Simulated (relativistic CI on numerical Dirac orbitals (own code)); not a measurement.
**Hyperfine structure of Ac65+, mass number 227**

Calculated at this level of theory: Dirac-Coulomb-Breit CI, separate exchange-only KLI orbitals for each configuration, QED by a radiative potential, unscaled Slater integrals (own radial code, finite nucleus).

Configurations in the expansion (outside the closed core [Ne]): 3s2 3p6 3d6, 3s2 3p5 3d7, 3s2 3p4 3d8, 3s 3p6 3d7, 3p6 3d8, 3s 3p5 3d8, 3s2 3p6 3d5 4s, 3s2 3p6 3d5 4p, 3s2 3p4 3d7 4s, 3s2 3p6 3d5 4d, 3s2 3p5 3d6 4s, 3s2 3p6 3d5 4f, 3s2 3p6 3d4 4s2, 3s 3p6 3d6 4s, 3p6 3d7 4s, 3s2 3p6 3d5 5s. Levels of other configurations are missing.

Nuclear spin I = 3/2, μ = 1.1 μN, Q = 1.74 b (tables of Stone and Pyykkö). The electronic factors are computed for point nuclear moments, without core polarisation or the Bohr-Weisskopf and QED corrections.

| Level | E (eV) | A (MHz) | B (MHz) |
| --- | --- | --- | --- |
| 3s2 3p6 3d6 5D_3 | 160.278 | 38020 | -463 |
| 3s2 3p6 3d6 3H_6 | 169.809 | 79860 | -245000 |
| 3s2 3p6 3d6 3G_5 | 170.302 | 71340 | 124000 |
| 3s2 3p6 3d6 3P_1 | 202.365 | 32400 | 170000 |

Levels with J = 0, under 50 % of one LS term, or S terms without an open s electron are left out. Small factors come from cancelling terms and can be off by tens of per cent or more.

At this charge energies of transitions that change n are usually good to better than 1 %, and those within a shell (Δn = 0) to a few per cent.

**Question.** Give the hyperfine levels of 3s2 3p6 3d6 5D_3 relative to its centre of gravity.

**Answer.** With K = F(F + 1) − I(I + 1) − J(J + 1), E = AK/2 + B[¾K(K + 1) − I(I + 1)J(J + 1)]/[2I(2I − 1)J(2J − 1)]: F = 3/2: -228400, F = 5/2: -133000, F = 7/2: 231.6, F = 9/2: 171000 MHz.

LS names give the leading component of a level, which can be under half, so a name can repeat, a term be missing and a line seem to break the LS rules.

Timing: the calculation behind this took 1.4 s of wall time on one thread (processor not recorded).
